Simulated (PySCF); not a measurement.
Several molecules and their computed UV-vis stick spectra, shuffled. Method: TDDFT CAM-B3LYP/def2-SVPD, vertical, gas phase, core orbitals frozen in the response in PySCF 2.14.0, density-fitted response routines. Geometries: GFN2-xTB; one conformer of each isolated species. Triplets are in the Tamm–Dancoff approximation.

A. `[SiH3]Sc1ccsc1`
B. `NC(=O)C1CC1`
C. `C#CC1SCCCS1`
D. `CO[C@@H](C)C#N`
E. `C/C(=C/CF)C(Cl)Cl`

Lowest singlet levels (six at most, fewer where fewer were computed) with oscillator strengths:

1. 187 nm (f 0.278); 182 nm (f 0.129); 181 nm (f 0.039); 176 nm (f 0.001); 175 nm (f 0.038); 173 nm (f 0.035); T1 4.20 eV
2. 167 nm (f 0.005); 163 nm (f 0.001); 156 nm (f 0.017); 153 nm (f 0.006); 150 nm (f 0.006); 146 nm (f 0.006); T1 6.43 eV
3. 253 nm (f 0.005); 235 nm (f 0.010); 220 nm (f 0.001); 210 nm (f 0.013); 202 nm (f 0.010); 199 nm (f 0.013); T1 4.40 eV
4. 239 nm (f 0.099); 229 nm (f 0.008); 224 nm (f 0.001); 209 nm (f 0.051); 208 nm (f 0.002); 203 nm (f 0.008); T1 3.68 eV
5. 211 nm (f 0.000); 172 nm (f 0.012); 169 nm (f 0.026); 161 nm (f 0.149); 153 nm (f 0.007); 152 nm (f 0.001); T1 5.45 eV

Task: Which spectrum belongs to which structure?

Result: 1 = E, 2 = D, 3 = C, 4 = A, 5 = B.
- A: S1 at 5.18 eV, HOMO→LUMO (95%); Löwdin shares by element: HOMO sulfur 53%, carbon 29% or more (atoms not listed hold the other 17%); LUMO carbon 53% or more, sulfur 21% or more (atoms not listed hold the other 26%); HOMO -7.51 and LUMO 0.46 eV.
- B: S1 at 5.88 eV, HOMO→LUMO+1 (90%); S1 has the pattern of n→π* at C=O; HOMO -8.94 and LUMO 1.23 eV.
- C: S1 at 4.90 eV, HOMO→LUMO (69%), HOMO→LUMO+1 (10%); Löwdin shares by element: HOMO sulfur 78%, carbon 9% or more; LUMO sulfur 53%, carbon 21% or more (atoms not listed hold the other 26%); HOMO -7.55 and LUMO 0.82 eV; point group Cs.
- D: S1 at 7.43 eV, HOMO→LUMO (51%), HOMO→LUMO+1 (36%); Löwdin shares by element: HOMO oxygen 61%, carbon 19% or more, hydrogen 6% or more; LUMO carbon 40% or more, hydrogen 15% or more (atoms not listed hold the other 45%); HOMO -9.88 and LUMO 1.01 eV.
- E: S1 at 6.64 eV, HOMO→LUMO (67%), HOMO→LUMO+1 (15%); Löwdin shares by element: HOMO carbon 68% or more, chlorine 8% or more (atoms not listed hold the other 24%); LUMO carbon 56% or more, chlorine 17% or more (atoms not listed hold the other 26%); HOMO -9.05 and LUMO 0.38 eV.

Time and hardware: 5 timed runs behind this (TDDFT CAM-B3LYP/def2-SVPD; inputs of 13 to 16 atoms) took 27 s to 1.7 min of wall time each (median 34 s), on one thread of various Arm Neoverse and Intel Xeon processors (where recorded). Some hosts were shared with other jobs.
